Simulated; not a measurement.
Question: Species: Rn. Configuration: [Rn]. Calculated with a radial shooting solver on a logarithmic mesh with Libxc functionals: Dirac Kohn-Sham, revPBE, spin-unpolarised, spherical densities, finite nucleus; Fermi nuclear charge, rms radius 5.6915 fm. Some entries of the table are withheld. Estimate them.

| orbital | occ. | eigenvalue (hartree) | <1/r> (bohr^-1) |
|---|---|---|---|
| 1s1/2 | 2 | -3614.559 | 109.2 |
| 2s1/2 | 2 | -657.6075 | 27.24 |
| 2p1/2 | 2 | -633.0258 | (1) |
| 2p3/2 | 4 | -531.9544 | (2) |
| 3s1/2 | 2 | -161.2478 | 9.968 |
| 3p1/2 | 2 | -150.0198 | 9.882 |
| 3p3/2 | 4 | -127.1601 | 8.274 |
| 3d3/2 | 4 | (3) | 8.175 |
| 3d5/2 | 6 | (4) | 7.830 |
| 4s1/2 | 2 | (5) | (6) |
| 4p1/2 | 2 | -33.46459 | 4.144 |
| 4p3/2 | 4 | -27.71951 | 3.590 |
| 4d3/2 | 4 | (7) | 3.400 |
| 4d5/2 | 6 | (8) | 3.279 |
| 4f5/2 | 6 | -8.06667 | 2.975 |
| 4f7/2 | 8 | -7.80795 | 2.929 |
| 5s1/2 | 2 | -7.36576 | 1.820 |
| 5p1/2 | 2 | -5.56628 | 1.704 |
| 5p3/2 | 4 | -4.36696 | 1.501 |
| 5d3/2 | 4 | -1.78362 | 1.248 |
| 5d5/2 | 6 | -1.62137 | 1.203 |
| 6s1/2 | 2 | (9) | 0.6978 |
| 6p1/2 | 2 | -0.37808 | 0.5789 |
| 6p3/2 | 4 | -0.24778 | 0.4928 |

Answer: 
(1) 2p1/2 <1/r> (bohr^-1): 27.20
(2) 2p3/2 <1/r> (bohr^-1): 21.08
(3) 3d3/2 eigenvalue (hartree): -108.8169
(4) 3d5/2 eigenvalue (hartree): -104.0303
(5) 4s1/2 eigenvalue (hartree): -38.42856
(6) 4s1/2 <1/r> (bohr^-1): 4.253
(7) 4d3/2 eigenvalue (hartree): -19.65831
(8) 4d5/2 eigenvalue (hartree): -18.58775
(9) 6s1/2 eigenvalue (hartree): -0.79428

Timing: the calculation behind this took 0.28 s of wall time on one thread of Intel Xeon Platinum 8259CL. The host was shared with other jobs, which can slow a run.
